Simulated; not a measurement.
Input (BHLYP/def2-TZVPD):

Input:
```yaml
crystal:
  periodic: [false, false, false]
  atoms:
    - {symbol: Zr, position_ang: [-0.11279626, -0.20715239, -0.17930792]}
    - {symbol: O, position_ang: [1.39872802, 0.73811048, -0.50865874]}
    - {symbol: O, position_ang: [-0.83474674, 0.29765149, 1.40519833]}
basis:
  gaussian:
    orbitals: def2-TZVPD
hamiltonian:
  xc: {name: BHLYP}
total_charge: -1
magnetization: {spin_polarized: true, initial_magnetization: 1}
output: {forces: true}
```

End of the output:

```
WARN dft: RAYON_NUM_THREADS=1 ignored (pool sized by the plan → 1); use --threads N
Functional definition: BHLYP
integrals: 0.04 GiB planned
848 factors; their error is unknown
mean field: 0.48 GiB planned
mean field evaluation 1: about -5368.7494 eV, gradient 3.4e1 eV
mean field evaluation 2: about -5308.1131 eV, gradient 1.3e2 eV
mean field evaluation 4: about -5373.8587 eV, gradient 1.8e0 eV
mean field evaluation 8: about -5373.9665 eV, gradient 1.8e-1 eV
mean field evaluation 16: about -5373.9671 eV, gradient 1.9e-3 eV
mean field -5373.96708056 eV, -197.4896476049 hartree, gradient 1.7e-5 eV, S^2 0.751338; 0 other end points of the search recorded, 0 dependent functions left out
the calculation of the forces begins
reference -5373.96721323 eV, -197.4896524803 hartree; 15, 14 occupied and 105, 106 virtual orbitals, 848 factors
Total energy: -5373.96721323 eV, -197.4896524803 hartree
Atom 0 at    -0.112796    -0.207152    -0.179308 Å, force     0.393206     0.722130     0.625064 eV/Å
Atom 1 at     1.398728     0.738110    -0.508659 Å, force    -0.568636    -0.434433     0.006262 eV/Å
Atom 2 at    -0.834747     0.297651     1.405198 Å, force     0.175430    -0.287697    -0.631326 eV/Å
Dipole moment:    -0.262195    -0.481526    -0.416802 e Å
```
